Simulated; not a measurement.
Neutral dubnium, configuration [Rn] 5f14 6d(up 2.625, down 0.375) 7s2 (fractional occupations, a model configuration). Method: non-relativistic Kohn-Sham, PBEsol, spin-polarised, spherical densities, point nucleus; relativity is left out, which matters for an element this heavy; computed with a radial shooting solver on a logarithmic mesh with Libxc functionals.

Unscreened Slater integrals over Kohn-Sham orbitals (cm^-1). They are taken over the spin-up orbitals.

integral    value
F0(7s,7s)   51440
F0(7s,6d)   60846
G2(7s,6d)   14649
F0(7s,6p)   64333
G1(7s,6p)  3914.5
F0(6d,6d)   87745
F2(6d,6d)   45434
F4(6d,6d)   29862
F0(6d,6p)  102560
F2(6d,6p)   49763
G1(6d,6p)   57969
G3(6d,6p)   35962
F0(6p,6p)  129510
F2(6p,6p)   70975

Derived for the open shells (J is the average intra-shell exchange parameter used in DFT+U). 6d: Racah B = F2/49 - 5 F4/441 = 588.6 cm^-1, C = 35 F4/441 = 2370 cm^-1, C/B = 4.03, F4/F2 = 0.657, J = (F2 + F4)/14 = 5378 cm^-1.

The calculation behind this needed 0.31 s of wall time on one thread (processor not recorded).
